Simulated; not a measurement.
Calculated with an electronic-structure code (gas phase, PBE0-D4/def2-TZVP geometries, no zero-point term in ΔE). CCSD(T)/CBS adds triple-zeta CCSD(T) − MP2 to the extrapolated MP2 energy (def2 sets, frozen cores). This one scheme is used for every species. DFT in def2-TZVPP. def2 core potentials past Kr. For In outer-core shells are correlated without core-valence functions, which leaves a few kJ/mol of doubt a bond. Each species was taken in one conformer, which may not be the lowest.

Consider the formal loss of a carbene: `F[CH2][InH][SiH3]` → `[CH]F` + `[SiH3][InH2]`.

CCSD(T)/CBS gives +365.0 kJ/mol.

Another level gave +379.8 kJ/mol. Which?
A. PBE0-D4/def2-TZVPP
B. ωB97X-V/def2-TZVPP
C. ωB97M-V/def2-TZVPP
D. PBE0/def2-TZVPP

D. PBE0 379.8, ωB97X-V 364.5, PBE0-D4 384.1, ωB97M-V 358.1 kJ/mol.

Largest T1 diagnostic among the species: 0.018.

In def2-TZVPP, CCSD(T) changes the Hartree–Fock value by +49.9 kJ/mol (the triples alone add +4.0 kJ/mol) and MP2 changes it by +79.9 kJ/mol. The D4 term adds +7.9 kJ/mol with B3LYP and +4.3 kJ/mol with PBE0; it sums over pairs of atoms, weighted by their polarisabilities, and B3LYP, whose exchange is more repulsive, gets the larger term. From PBE to PBE0 (25 % exact exchange), in def2-TZVPP and without D4, ΔE moves by +3.5 kJ/mol.

B3LYP here is the variant with VWN-RPA as its local correlation; programs differ in this.

CCSD(T)/CBS has its own doubt, a few kJ/mol and more with outer-core shells, so smaller differences from it don't rank the levels.

Wall-clock times of runs on species here (3 to 10 atoms): PBE0-D4/def2-TZVPP single point (3 runs), 0.71 to 2.5 s each on 2 to 4 threads; wB97X-V/def2-TZVPP single point (3 runs), 1.5 to 6.5 s each on 2 to 4 threads; PBE0-D4/def2-TZVP relaxation (3 runs), 6 s to 1.7 min each on 2 to 4 threads; PBE0-D4/def2-TZVP vibrational analysis (2 runs), 5.5 to 37 s each on 2 threads. The processor was Arm Neoverse V2 (where recorded). Some hosts were shared, and the program was a development build.
